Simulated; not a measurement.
Reactions of C2H8AlFSi (`[CH3][Al]([F])[CH2][SiH3]`).

Isolated molecules relaxed with PBE0-D4/def2-TZVP; ΔE leaves out vibrations. CCSD(T)/CBS is the MP2 limit (def2-TZVPP, def2-QZVPP) plus CCSD(T) − MP2 in def2-TZVPP, frozen cores. This one scheme is used for every species. Elements past krypton have def2 core potentials. For Br, In, Te outer-core shells are correlated without core-valence functions, which leaves a few kJ/mol of doubt a bond. Scalar relativity is left out up to krypton. One conformer a species, not always the lowest.

Problem. Order these by ΔE at CCSD(T)/CBS, lowest first. (An estimate is asked.)
A. `[CH3][Al]([F])[CH2][SiH3]` + `CC[TeH]` → `CC[Te][SiH3]` + `[CH3][Al]([CH3])[F]`
B. `[CH3][Al]([F])[CH2][SiH3]` + H₂O → `[CH3][Al]([F])[CH2]O` + SiH₄
C. `[CH3][Al]([F])[CH2][SiH3]` + `O[SiH](O)Br` → `O[SiH](Br)O[SiH3]` + `[CH3][Al]([CH3])[F]`
D. `[CH3][Al]([F])[CH2][SiH3]` + CH₃OH → `C[O][Al]([CH3])[F]` + `C[SiH3]`
E. `[CH3][Al]([F])[CH2][SiH3]` + `CN[SiH2]F` → `F[SiH2]NC[SiH3]` + `[CH3][Al]([CH3])[F]`
F. `[CH3][Al]([F])[CH2][SiH3]` + `[CH3][In]([NH2])[Cl]` → `C[NH][In]([CH3])[Cl]` + `[F][AlH][CH2][SiH3]`
G. `[CH3][Al]([F])[CH2][SiH3]` + `N=CC[SiH3]` → `N=CC[SiH2][SiH3]` + `[CH3][Al]([CH3])[F]`
H. `[CH3][Al]([F])[CH2][SiH3]` + H₂S → `[CH3][Al]([F])[SH]` + `C[SiH3]`

Solution. D (-125.1 kJ/mol), H (-103.3 kJ/mol), C (-94.5 kJ/mol), A (-50.5 kJ/mol), G (+8.5 kJ/mol), E (+30.3 kJ/mol), F (+91.5 kJ/mol), B (+140.8 kJ/mol).

Largest T1 diagnostic: 0.013, for `C[NH][In]([CH3])[Cl]`.

Wall-clock times of runs on species here (3 to 14 atoms): PBE0-D4/def2-TZVPP single point (21 runs), 0.2 to 7.5 s each on 2 to 4 threads, plus one NVIDIA H100 GPU for one of the runs; PBE0-D4/def2-TZVP vibrational analysis (16 runs), 0.8 s to 5.2 min each on 2 to 4 threads. They ran on various AMD EPYC, Arm Neoverse and Intel Xeon processors (where recorded). Some hosts and some GPUs were shared, and the program was a development build.
